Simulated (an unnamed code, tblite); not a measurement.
Forces on W(C6H5OMe)2 (C₁₄H₁₆O₂W) at its PBE-D4/def2-SVP geometry. The state is a singlet with charge 0.

In the def2 sets W takes a core potential; there is no spin–orbit coupling. The xTB rows come from tblite. Single mean-field runs in def2-TZVP are fitted with def2-universal-jkfit.

GFN2-xTB (tblite), largest force 0.62 eV/Å:

```xyz
33
positions Å, forces eV/Å
W     0.109   -0.008    0.060   -0.115    0.008   -0.064
C    -1.507    0.162    1.754    0.254   -0.048    0.018
O    -2.353    1.192    2.052    0.188    0.129    0.116
C    -1.806    2.339    2.676    0.144    0.291    0.127
C    -1.952   -0.734    0.736    0.059   -0.257    0.028
C    -1.155   -1.880    0.379   -0.060    0.019    0.289
C     0.083   -2.104    1.056   -0.004    0.041   -0.071
C     0.587   -1.147    1.982   -0.097    0.005    0.037
C    -0.188    0.029    2.305   -0.160   -0.406    0.170
H    -2.610    3.100    2.701    0.373   -0.440   -0.067
H    -0.942    2.736    2.095   -0.457   -0.222    0.290
H    -1.479    2.136    3.721   -0.191    0.054   -0.527
H    -2.927   -0.548    0.261    0.495   -0.148    0.340
H    -1.528   -2.604   -0.362    0.167    0.377    0.428
H     0.708   -2.965    0.775   -0.367    0.350    0.247
H     1.571   -1.297    2.454   -0.569    0.048   -0.188
H     0.188    0.734    3.060   -0.218   -0.422   -0.374
C     0.655   -0.099   -2.221    0.156    0.018    0.206
O     0.341   -1.044   -3.156    0.183   -0.156    0.088
C     1.025   -2.282   -3.104    0.151   -0.313    0.035
C    -0.334    0.903   -1.991    0.083    0.246    0.050
C    -0.082    1.972   -1.058    0.209   -0.030   -0.207
C     1.169    2.011   -0.370   -0.067   -0.036    0.032
C     2.107    0.949   -0.503   -0.021    0.003   -0.102
C     1.834   -0.150   -1.401    0.104    0.410   -0.201
H     0.534   -2.947   -3.840    0.191    0.399    0.376
H     0.951   -2.737   -2.089    0.026    0.253   -0.527
H     2.100   -2.183   -3.379   -0.550    0.001    0.120
H    -1.271    0.858   -2.566    0.565    0.070    0.242
H    -0.820    2.777   -0.928    0.406   -0.419   -0.114
H     1.362    2.813    0.361   -0.026   -0.321   -0.463
H     3.042    0.957    0.078   -0.465    0.029   -0.380
H     2.587   -0.939   -1.536   -0.383    0.466    0.044
```

revPBE-D4/def2-TZVP (unnamed code), largest force 0.70 eV/Å:

```
W -0.009 0.001 -0.005
C 0.373 -0.317 -0.115
O -0.411 -0.047 -0.071
C 0.325 0.548 0.285
C -0.140 0.093 -0.021
C -0.033 -0.123 -0.137
C 0.086 -0.095 -0.033
C 0.149 -0.048 0.043
C 0.018 0.163 0.109
H 0.188 -0.233 -0.028
H -0.240 -0.144 0.149
H -0.094 0.026 -0.284
H 0.287 -0.057 0.118
H 0.109 0.213 0.216
H -0.168 0.247 0.070
H -0.276 0.051 -0.143
H -0.119 -0.202 -0.235
C 0.137 0.280 0.395
O -0.272 0.098 -0.304
C 0.349 -0.598 0.086
C -0.103 -0.075 -0.112
C -0.118 0.133 0.053
C 0.028 0.087 0.096
C 0.121 0.028 0.105
C 0.083 -0.171 -0.054
H 0.103 0.212 0.187
H 0.014 0.161 -0.273
H -0.291 0.003 0.072
H 0.258 0.017 0.182
H 0.215 -0.236 -0.038
H -0.058 -0.230 -0.194
H -0.273 -0.010 -0.158
H -0.238 0.228 0.039
```

PBE0-D4/def2-TZVP (unnamed code), largest force 0.62 eV/Å:

```
W 0.003 0.000 0.001
C 0.308 -0.168 -0.259
O 0.365 -0.096 0.097
C 0.172 0.234 0.113
C 0.151 0.193 0.159
C 0.190 0.085 0.066
C -0.055 0.253 -0.014
C -0.085 -0.047 -0.235
C -0.198 0.009 -0.102
H 0.391 -0.442 -0.041
H -0.460 -0.254 0.274
H -0.193 0.051 -0.561
H 0.539 -0.097 0.255
H 0.211 0.408 0.409
H -0.336 0.465 0.154
H -0.546 0.089 -0.272
H -0.222 -0.370 -0.429
C -0.035 0.148 0.408
O 0.286 0.048 0.261
C 0.160 -0.259 0.070
C 0.192 -0.218 0.030
C 0.147 -0.110 0.119
C -0.070 -0.244 -0.054
C -0.237 0.070 0.058
C -0.191 0.020 -0.112
H 0.222 0.396 0.378
H 0.015 0.287 -0.518
H -0.579 0.007 0.137
H 0.511 0.020 0.322
H 0.409 -0.454 -0.068
H -0.101 -0.433 -0.394
H -0.529 -0.010 -0.317
H -0.436 0.419 0.067
```

Wall time of the runs with 33 atoms in the input: PBE0-D4/def2-TZVP single point in the unnamed code, 11 s on one NVIDIA H100 GPU, with 2 threads; revPBE-D4/def2-TZVP single point in the unnamed code, 24 s on one NVIDIA H100 GPU, with 2 threads. They ran on 2 threads of AMD EPYC 7R13, plus one NVIDIA H100 GPU. The hosts and some GPUs were shared with other jobs. The unnamed code was a development build.
